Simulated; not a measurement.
Am+, 94 electrons, occupied as [Rn] 5f7 7s1. All-electron calculation, Dirac Kohn-Sham, PBE, spin-unpolarised, spherical densities, finite nucleus; open shells are shared between the two j in proportion to 2j + 1; Fermi nuclear charge, rms radius 5.9048 fm. Program: a radial shooting solver on a logarithmic mesh with Libxc functionals.

Radial electron density D(r) = 4 pi r^2 rho(r):

| r (bohr) | D(r) (e/bohr) |
|---|---|
| 0.0006209 | 14.59 |
| 0.0008551 | 22.33 |
| 0.001168 | 33.17 |
| 0.001609 | 48.54 |
| 0.002216 | 68.73 |
| 0.003051 | 93.10 |
| 0.004202 | 118.8 |
| 0.00574 | 139.8 |
| 0.007905 | 150.0 |
| 0.01089 | 145.0 |
| 0.01499 | 133.1 |
| 0.02048 | 134.9 |
| 0.0282 | 161.6 |
| 0.03884 | 185.1 |
| 0.05349 | 168.3 |
| 0.07366 | 150.6 |
| 0.1006 | 176.5 |
| 0.1386 | 162.1 |
| 0.1908 | 114.5 |
| 0.2628 | 131.6 |
| 0.3591 | 101.6 |
| 0.4945 | 50.12 |
| 0.6809 | 41.45 |
| 0.9377 | 26.30 |
| 1.291 | 14.72 |
| 1.764 | 7.871 |
| 2.43 | 2.710 |
| 3.346 | 0.7859 |
| 4.608 | 0.2450 |
| 6.295 | 0.04599 |
| 8.669 | 0.002646 |

D(r) has 4 maxima, at r = 0.00829, 0.0401, 0.113, 0.276 bohr, and minima at 0.0173, 0.0708, 0.199 bohr, inside which lie 2.10, 10.86, 30.21 electrons.

Run time: the calculation behind this needed 0.24 s of wall time on one thread (processor not recorded).
